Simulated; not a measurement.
The same ligand exchange along the group Mg, Zn, Cd.

Isolated molecules relaxed with PBE0-D4/def2-TZVP; ΔE leaves out vibrations. CCSD(T)/CBS is the MP2 limit (def2-TZVPP, def2-QZVPP) plus CCSD(T) − MP2 in def2-TZVPP, frozen cores. This one scheme is used for every species. Functionals use def2-TZVPP. B3LYP here is the variant with VWN-RPA as its local correlation; programs differ in this. Elements past krypton have def2 core potentials. For Cd, Mg outer-core shells are correlated without core-valence functions, which leaves a few kJ/mol of doubt a bond. Scalar relativity is left out up to krypton. Each species was taken in one conformer, which may not be the lowest.

```json
{"reaction": "`[CH3][Mg][NH2]` + H–F → `[CH3][Mg][F]` + NH₃", "CCSD(T)/CBS(def2) (eV)": "-1.30"}
{"reaction": "`[CH3][Zn][NH2]` + H–F → `[CH3][Zn][F]` + NH₃", "CCSD(T)/CBS(def2) (eV)": "?"}
{"reaction": "`[CH3][Cd][NH2]` + H–F → `[CH3][Cd][F]` + NH₃", "CCSD(T)/CBS(def2) (eV)": "-0.65"}
```

Fill in the missing values. (An estimate is asked.)

The program gave: `[CH3][Zn][NH2]` + H–F → `[CH3][Zn][F]` + NH₃: -0.73 eV.

Largest T1 diagnostic: 0.016, for `[CH3][Zn][F]`.

Wall-clock times of runs on species here (2 to 8 atoms): PBE0-D4/def2-TZVPP single point (8 runs), 0.15 to 2.7 s each; PBE0-D4/def2-TZVP vibrational analysis (8 runs), 1.2 to 64 s each. They ran on 2 to 4 threads of various AMD EPYC, Arm Neoverse and Intel Xeon processors (where recorded). Some hosts were shared with other jobs. The program was a development build.
